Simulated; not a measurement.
Species: cyclopentadiene, C5H6, net charge 0, singlet state. 
Geometry from a B3LYP-D3(BJ)/def2-TZVP optimisation:
SMILES: C1=CCC=C1
```xyz
11

C     -0.9587     0.7443    -0.1965
C      0.3189     1.1575    -0.1459
C      1.2075    -0.0245     0.1102
C      0.2403    -1.1689     0.1970
C     -1.0077    -0.7043     0.0170
H     -1.8248     1.3680    -0.3667
H      0.6778     2.1685    -0.2663
H      1.7887     0.0918     1.0330
H      1.9409    -0.1676    -0.6925
H      0.5305    -2.1930     0.3766
H     -1.9147    -1.2920     0.0253
```
Charge 0, spin multiplicity 1.

Total electronic energies in hartree. Valence correlation only, unless marked. Spin-orbit coupling is left out. No relativistic terms. CBS marks a two-point X^-3 extrapolation of the correlation energy; Hartree-Fock from the larger set. The bracket is a focal-point correction in the basis named.

The Hartree-Fock reference is unstable (checked in the largest basis), which strains HF and MP2. 

```
level                                                                 program  energy (Eh)
-------------------------------------------------------------  --------------  -----------
HF/STO-3G                                                             unnamed   -190.45433
HF/6-31G                                                              unnamed   -192.71836
RI-HF/aug-cc-pVTZ                                                     unnamed   -192.85969
PBE-D4/def2-TZVPD                                             unnamed + dftd4   -193.91766
revPBE-D3(BJ)/def2-TZVPD                                      unnamed + dftd3            …
MP2/aug-cc-pVDZ                                                       unnamed   -193.50022
SCS-MP2/6-31G*                                                        unnamed   -193.41266
CCSD/aug-cc-pVDZ                                                      unnamed   -193.54170
RI-MP2/CBS(aug-cc-pVTZ,aug-cc-pVQZ)+[CCSD(T)-MP2]/aug-cc-pVTZ         unnamed    -193.8352
```

Q: Complete the blanks.

A: 
- revPBE-D3(BJ)/def2-TZVPD, energy (Eh): -194.14007
